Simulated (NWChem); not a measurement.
```csv
,SMILES,formula,geometry optimised at
A,[OH][GeH]([Cl])[Cl],GeH2OCl2,PBE-D3(BJ)/def2-SVP
B,[S]=[Ti]([OH])[NH2],TiNH3SO,PBE0/def2-SVP
C,[OH][Zn][SH],ZnH2SO,PBE0/def2-SVP
D,SB(OC)F,CH4BFOS,PBE0/def2-SVP
```

Question: Rank by dipole moment, lowest first, as NWChem gives it at PBE/pcseg-1. Flexible species stand in one conformer each, which need not be the lowest.

Answer: A (0.81 D), D (1.43 D), C (1.73 D), B (3.57 D)
